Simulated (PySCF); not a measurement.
Geometries of 2 isomers of C4H7N3S, from PySCF 2.14.0, PBE0-D3(BJ)/def2-SVP geometry optimisation, gas phase. One conformer each, no zero-point energy, no frequencies.

Question: Which isomer lies lower at this level?
A.
```xyz
15
angstrom
C     -0.714   -0.859   -2.027
N      0.058    0.088   -1.261
C     -0.426    1.439   -1.128
C      1.369   -0.180   -1.045
C      2.070   -1.352   -1.330
N      3.367   -1.314   -0.955
N      3.783   -0.254   -0.425
S      2.478    0.923   -0.328
H     -0.422   -0.881   -3.094
H     -1.778   -0.595   -1.962
H     -0.593   -1.872   -1.616
H     -1.521    1.429   -1.038
H     -0.149    2.081   -1.986
H     -0.017    1.895   -0.213
H      1.670   -2.246   -1.805
```
B.
```xyz
15
angstrom
C      2.843   -0.186   -0.028
S      1.426    0.921   -0.175
C      0.161   -0.267    0.000
N      0.302   -1.563    0.137
N     -0.945   -2.098    0.242
C     -1.804   -1.122    0.165
N     -1.160    0.076    0.014
C     -1.721    1.396   -0.112
H      3.734    0.448   -0.129
H      2.817   -0.942   -0.823
H      2.837   -0.687    0.948
H     -2.888   -1.213    0.215
H     -2.792    1.357    0.124
H     -1.230    2.085    0.592
H     -1.595    1.786   -1.133
```

Answer: B. That is `S(C)c1n(cnn1)C`, 17.9 kcal/mol below the other.

```
      SMILES                            atoms numbered as above      E (Eh)  relative (kcal/mol)  relative (kJ/mol)  dipole (D)
  CSc1nncn1C    [CH3:1][S:2][c:3]1[n:4][n:5][cH:6][n:7]1[CH3:8]  -718.20704                  0.0                0.0        4.43
CN(C)c1cnns1  [CH3:1][N:2]([CH3:3])[c:4]1[cH:5][n:6][n:7][s:8]1  -718.17853                 17.9               74.9        6.12
```

Cost: of two timed runs behind this (PBE0-D3(BJ)/def2-SVP geometry optimisation; inputs of 15 atoms), the shorter took 74 s of wall time and the longer 2.4 min, on one thread of AMD EPYC 7R43 or Intel Xeon Platinum 8259CL. The hosts were shared, so the times are rough.
